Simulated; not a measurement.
Removal energies from neutral seaborgium, [Rn] 5f14 6d4 7s2, by Delta-SCF beside the eigenvalue of the level emptied. Method: scalar-relativistic Kohn-Sham, BLYP, spin-polarised, spherical densities, finite nucleus; Fermi nuclear charge, rms radius of each element as measured or else 0.836 A^(1/3) + 0.57 fm; computed with a radial shooting solver on a logarithmic mesh with Libxc functionals. Open shells are filled with parallel spins first.

| removed from | final configuration | Delta-SCF (eV) | -eigenvalue (eV) |
|---|---|---|---|
| 6d | [Rn] 5f14 6d3 7s2 | 8.077 | 4.097 |
| 7s | [Rn] 5f14 6d4 7s1 | 8.957 | 5.831 |
| 5f | [Rn] 5f13 6d4 7s2 | 36.084 | 28.895 |
| 6p | [Hg] 5f14 6p5 6d4 7s2 | 44.125 | 39.106 |

Timing: 5 timed runs behind this took 0.4 to 5 s of wall time each (median 0.4 s), on one thread (processor not recorded).
